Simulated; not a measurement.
Reactions of `O=C[SiH2][SiH2]F`.

Program: an electronic-structure code. Geometries: PBE0-D4/def2-TZVP. ΔE: electronic, gas phase. CCSD(T)/CBS is the MP2 limit (def2-TZVPP, def2-QZVPP) plus CCSD(T) − MP2 in def2-TZVPP, frozen cores. This one scheme is used for every species. Double bonds are as drawn, so ΔE can hold a change between cis and trans. DFT in def2-TZVPP. Each species was taken in one conformer, which may not be the lowest.

```csv
reaction,ωB97M-V (eV),CCSD(T)/CBS(def2) (eV)
`O=C[SiH2][SiH2]F` + NH₃ → `NC=O` + `F[SiH2][SiH3]`,-0.67,-0.58
`O=C[SiH2][SiH2]F` + `C/C=[CH]/[AlH2]` → `O=C[SiH2][SiH2][AlH2]` + `C/C=C\F`,1.97,1.99
`O=C[SiH2][SiH2]F` + `ClC1CO1` → `F[SiH2][SiH2]Cl` + `O=CC1CO1`,-1.68,-1.69
`O=C[SiH2][SiH2]F` + `N=C(N)O` → `N/C(O)=N\C=O` + `F[SiH2][SiH3]`,-0.88,-0.81
`O=C[SiH2][SiH2]F` + `C#C` → `C#C[SiH2]C=O` + `F[SiH3]`,-0.45,-0.44
```

Largest T1 diagnostic: 0.016, for `N/C(O)=N\C=O`.

Wall times of runs on species here: CCSD(T)/def2-TZVPP single point (15 runs), 1.1 s to 5.4 min each. They ran on 2 to 4 threads of various AMD EPYC and Arm Neoverse processors (where recorded), plus one NVIDIA H100 GPU for one of the runs. Some shared hosts and GPUs; development build.
